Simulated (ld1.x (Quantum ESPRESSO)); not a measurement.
Results of a calculation; reference values are marked as such.
Pseudopotentials across the periodic table

Generated with ld1.x 7.5 (TM, RRKJ, ultrasoft, PAW), atompaw 4.2 or ONCVPSP 4.0.1. The cutoff is in Ry: for ld1.x and atompaw files where the sum of valence levels is converged to 10 mRy in a Bessel basis, for ONCV files where the hardest occupied wave has 1 mHa per electron of residual kinetic energy. The error is the largest all-electron minus pseudo excitation energy over each file’s own test configurations (ionisations up to +4, promotions, holes and added fractions of an electron), all of which were solved. The labels leave out finer settings (local radius, basis sizes, second energies), which also bear on the numbers. Spin-polarised tests are not counted. The rows are a selection from randomly drawn settings: files with unsolved tests, undetermined cutoffs or missed reference levels are left out.

```csv
element,potential,cutoff (Ry),largest error (meV),bound ghosts
Si,"PAW, PBEsol, non-relativistic, rc 1.75/1.65/1.45 (spd), local smoothed, core correction yes, reference 3s2 3p1.5",10,-8.0,none
S,"TM, PBE, scalar-relativistic, rc 1.40/1.70/1.35 (spd), local d, core correction yes, reference 3s2 3p3",30,+296,none
Rb,"TM, PBEsol, scalar-relativistic, rc 4.10/2.60/3.90 (spd), local smoothed, core correction yes, reference 4p6 5s1 5p0",15,+169,none
Re,"TM, LDA (PZ), fully relativistic, rc 2.75/3.45/2.05 (spd), local smoothed, core correction no, reference 5d5 6s2 6p0",35,+121,none
Po,"TM semilocal, PBE, scalar-relativistic, rc 1.60/2.00/1.90 (spd), local p, core correction yes, reference 5d10 6s2 6p3",60,-212,none
```

**Question.** Fill in the row for Re: ultrasoft, LDA (PZ), scalar-relativistic, rc 2.85/2.85/2.70 (spd), local smoothed, core correction yes, reference 5d5 6s2 6p0.

**Answer.** cutoff 15 Ry, largest error -109 meV, bound ghosts: none.

**Question.** Fill in the row for Pt: TM, PBEsol, fully relativistic, rc 2.45/3.25/1.55 (spd), local s, core correction yes, reference 5d9 6s0.5 6p0.

**Answer.** cutoff 40 Ry, largest error -1069 meV, bound ghosts: none.

Run times: 7 timed runs behind this took 0.9 to 3.4 s of wall time each (median 1.8 s), on one thread (processor not recorded).
